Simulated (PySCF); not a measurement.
## Shapes and spin states of Cr2S

All numbers come from PBE in PySCF with S def2-SVP, Cr def2-SVP; no relativity; density-fitted integrals.

Relaxations began from a few typed shapes and spin states; open shells are unrestricted. The search is not exhaustive: other isomers or separated fragments can lie lower, and high-lying points may rest on an excited occupation.

(1) Which is the lowest minimum found?
A. singlet C2v: Cr–Cr 1.645 Å, S–Cr 2.271 Å (×2); Cr–Cr–S 68.8° (×2), Cr–S–Cr 42.5°
B. multiplicity-11 C2v: S–Cr 2.234 Å (×2); Cr–S–Cr 90.5°
C. nonet C2v: Cr–Cr 2.579 Å, S–Cr 2.224 Å (×2); Cr–Cr–S 54.6° (×2), Cr–S–Cr 70.9°

## Answers

(1) B. The others lie at 43.4 (singlet C2v), 45.8 (nonet C2v) kJ/mol above it.

For the lowest minimum: with open d or f shells other occupations or spin states may lie lower.

Cost: 3 timed runs behind this (inputs of 3 atoms) took 16 to 46 s of wall time each, on 2 to 4 threads of Arm Neoverse N1 (where recorded). Some hosts were shared with other jobs.
